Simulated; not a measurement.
Results of a calculation; reference values are marked as such.
All-electron atom: the oxygen ion O+ in [He] 2s2 2p3. Level of theory: scalar-relativistic Kohn-Sham, PBEsol, spin-unpolarised, spherical densities, point nucleus (a radial shooting solver on a logarithmic mesh with Libxc functionals).

Radial electron density D(r) = 4 pi r^2 rho(r):

| r (bohr) | D(r) (e/bohr) |
|---|---|
| 0.008573 | 0.2543 |
| 0.009513 | 0.3083 |
| 0.01047 | 0.3678 |
| 0.01162 | 0.4444 |
| 0.01289 | 0.5359 |
| 0.01431 | 0.6449 |
| 0.01587 | 0.7740 |
| 0.01761 | 0.9265 |
| 0.01954 | 1.106 |
| 0.02169 | 1.315 |
| 0.02406 | 1.558 |
| 0.02649 | 1.816 |
| 0.02939 | 2.134 |
| 0.03261 | 2.495 |
| 0.03618 | 2.901 |
| 0.04015 | 3.352 |
| 0.04455 | 3.846 |
| 0.04943 | 4.381 |
| 0.05485 | 4.948 |
| 0.06086 | 5.537 |
| 0.067 | 6.088 |
| 0.07434 | 6.673 |
| 0.08249 | 7.225 |
| 0.09153 | 7.717 |
| 0.1016 | 8.119 |
| 0.1127 | 8.401 |
| 0.125 | 8.538 |
| 0.1387 | 8.506 |
| 0.154 | 8.294 |
| 0.1695 | 7.938 |
| 0.188 | 7.395 |
| 0.2086 | 6.720 |
| 0.2315 | 5.960 |
| 0.2569 | 5.178 |
| 0.285 | 4.440 |
| 0.3163 | 3.812 |
| 0.3509 | 3.349 |
| 0.3894 | 3.083 |
| 0.4286 | 3.022 |
| 0.4756 | 3.136 |
| 0.5278 | 3.391 |
| 0.5856 | 3.720 |
| 0.6498 | 4.049 |
| 0.721 | 4.302 |
| 0.8 | 4.420 |
| 0.8877 | 4.367 |
| 0.985 | 4.135 |
| 1.084 | 3.776 |
| 1.203 | 3.269 |
| 1.335 | 2.694 |
| 1.481 | 2.106 |
| 1.644 | 1.558 |
| 1.824 | 1.088 |
| 2.024 | 0.7138 |
| 2.245 | 0.4391 |
| 2.491 | 0.2523 |
| 2.743 | 0.1419 |
| 3.043 | 0.07047 |
| 3.377 | 0.03208 |
| 3.747 | 0.01326 |
| 4.157 | 0.004920 |

D(r) has 2 maxima, at r = 0.129, 0.819 bohr, and minima at 0.422 bohr, inside which lie 2.18 electrons.

Time and hardware: the run behind this took 0.05 s on one thread (processor not recorded).
